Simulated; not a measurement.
Computed with an electronic-structure code on PBE0-D4/def2-TZVP structures; ΔE is electronic, products minus reactants. CBS: MP2 limit from def2 TZ/QZ plus the TZ coupled-cluster correction, frozen cores. This one scheme is used for every species. def2 core potentials past Kr. For Sb outer-core shells are correlated without core-valence functions, which leaves a few kJ/mol of doubt a bond. One conformer a species, not always the lowest.

Reaction (formal exchange of groups at the Si–N bond): `N[SiH2]CCl` + stibine → `ClC[SiH2][SbH2]` + NH₃

```csv
species,CCSD/def2-TZVPP energy (Eh)
`N[SiH2]CCl`,-845.09612
`[SbH3]`,-241.35929
`ClC[SiH2][SbH2]`,-1029.97866
NH₃,-56.46834
```

(1) Work out ΔE.

Largest T1 diagnostic among the species: 0.014.

## Answers

(1) ΔE = (-1029.97866) + (-56.46834) − (-845.09612) − (-241.35929) = 0.00841 Eh = +22.1 kJ/mol. CCSD(T)/CBS gives +11.7 kJ/mol.

From PBE to PBE0 (25 % exact exchange), in def2-TZVPP and without D4, ΔE moves by +3.8 kJ/mol. The D4 term adds −6.6 kJ/mol with B3LYP and −3.9 kJ/mol with PBE0; it sums over pairs of atoms, weighted by their polarisabilities, and B3LYP, whose exchange is more repulsive, gets the larger term.

B3LYP here is the variant with VWN-RPA as its local correlation; programs differ in this.

Wall-clock times of runs on species here (4 to 10 atoms): PBE0-D4/def2-TZVPP single point (4 runs), 0.35 to 4.1 s each; CCSD(T)/def2-TZVPP single point (4 runs), 1.6 s to 3.9 min each. They ran on 2 to 4 threads of various AMD EPYC, Arm Neoverse and Intel Xeon processors (where recorded). Some hosts were shared, so the times are rough. The program was a development build.
